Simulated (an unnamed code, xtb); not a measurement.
# C3H7Ga: which of two structures lies lower

Structure a is a singlet given by its coordinates and structure b is `C/C=[CH]\[GaH2]`, a singlet. Both are isolated molecules in the gas phase, relaxed with PBE0-D4/def2-SVP; the shapes shown needn't be the lowest conformers.

a (Å):

```yaml
atoms:
  - { symbol: C, position_ang: [-0.3036, 0.2596, 0.8630] }
  - { symbol: C, position_ang: [-0.9985, -0.9566, 0.2647] }
  - { symbol: C, position_ang: [-0.6787, -1.1528, -1.2181] }
  - { symbol: Ga, position_ang: [-1.3463, 0.3414, -2.4543] }
  - { symbol: H, position_ang: [-0.6066, 1.1934, 0.3565] }
  - { symbol: H, position_ang: [-0.5316, 0.3820, 1.9332] }
  - { symbol: H, position_ang: [0.7912, 0.1797, 0.7626] }
  - { symbol: H, position_ang: [-0.7200, -1.8510, 0.8525] }
  - { symbol: H, position_ang: [-2.0906, -0.8526, 0.4064] }
  - { symbol: H, position_ang: [-1.1294, -2.0926, -1.5958] }
  - { symbol: H, position_ang: [0.4143, -1.2709, -1.3618] }
```

Close contacts (Å): C1–C2 1.52, C2–C3 1.53, C3–Ga4 2.05, C1–H5 1.10, C1–H6 1.10, C1–H7 1.10, C2–H8 1.11, C2–H9 1.11, C3–H10 1.11, C3–H11 1.11.

b (Å):

```yaml
atoms:
  - { symbol: C, position_ang: [-1.8074, -0.9507, -0.7104] }
  - { symbol: C, position_ang: [-1.4181, -0.0656, 0.4251] }
  - { symbol: C, position_ang: [-0.2228, -0.0045, 1.0443] }
  - { symbol: Ga, position_ang: [1.3621, -1.0621, 0.6366] }
  - { symbol: H, position_ang: [-2.1401, -0.3493, -1.5734] }
  - { symbol: H, position_ang: [-2.6663, -1.5840, -0.4305] }
  - { symbol: H, position_ang: [-0.9860, -1.6033, -1.0371] }
  - { symbol: H, position_ang: [-2.2214, 0.6019, 0.7743] }
  - { symbol: H, position_ang: [-0.1464, 0.7217, 1.8644] }
  - { symbol: H, position_ang: [1.3810, -2.1313, -0.5175] }
  - { symbol: H, position_ang: [2.6603, -0.8308, 1.4943] }
```

Quicker runs give these differences E(b) − E(a): GFN2-xTB +111.8 kJ/mol; HF/STO-3G +16.3 kJ/mol (at GFN2-xTB geometries); r2SCAN-D4/def2-SVP +48.1 kJ/mol (at GFN2-xTB geometries).

Task: Estimate E(b) − E(a) at the level CCSD(T)/def2-SVP + ΔMP2/def2-TZVPP.

Result: Calculated at CCSD(T)/def2-SVP + ΔMP2/def2-TZVPP: E(b) − E(a) = +52.5 kJ/mol, so structure a lies lower.

How the difference moves with the method:

```
                             level          geometry  E(b) − E(a) (kJ/mol)  departure from the last row (kJ/mol)  job, with rough time for the two
                          GFN2-xTB          GFN2-xTB                  +111.8                                 +59.3                      optimisation
                         HF/STO-3G          GFN2-xTB                   +16.3                                 −36.3               single point, 1.2 s
                r2SCAN-D4/def2-SVP          GFN2-xTB                   +48.1                                  −4.4               single point, 2.1 s
                  PBE0-D4/def2-SVP  PBE0-D4/def2-SVP                   +65.1                                 +12.5                optimisation, 22 s
                       HF/def2-SVP  PBE0-D4/def2-SVP                   +50.0                                  −2.6           part of the CCSD(T) run
                      MP2/def2-SVP  PBE0-D4/def2-SVP                   +50.7                                  −1.9           part of the CCSD(T) run
                  CCSD(T)/def2-SVP  PBE0-D4/def2-SVP                   +57.3                                  +4.8                      single point
CCSD(T)/def2-SVP + ΔMP2/def2-TZVPP  PBE0-D4/def2-SVP                   +52.5                                                      single point, 20 s
```

None of the levels shown reverses the order. The largest departure from CCSD(T)/def2-SVP + ΔMP2/def2-TZVPP is that of GFN2-xTB, 59.3 kJ/mol. The last row adds to CCSD(T) the change of the MP2 difference between the two basis sets, here −4.8 kJ/mol.

With harmonic frequencies from PBE0-D4/def2-SVP (ideal gas, rigid rotor, one conformer each, 298.15 K, 1 atm): the zero-point term adds −21.4 kJ/mol; ΔH is +32.2 and ΔG +31.9 kJ/mol.

The correlated steps freeze 12 core orbitals; the filled d shell of Ga is correlated, in a basis made for valence electrons. Mirror images aren't counted in ΔG. Codes used: unnamed code, xtb 6.7.1; the last row on 2 threads of Intel(R) Xeon(R) 6975P-C (Granite Rapids) on a shared host.
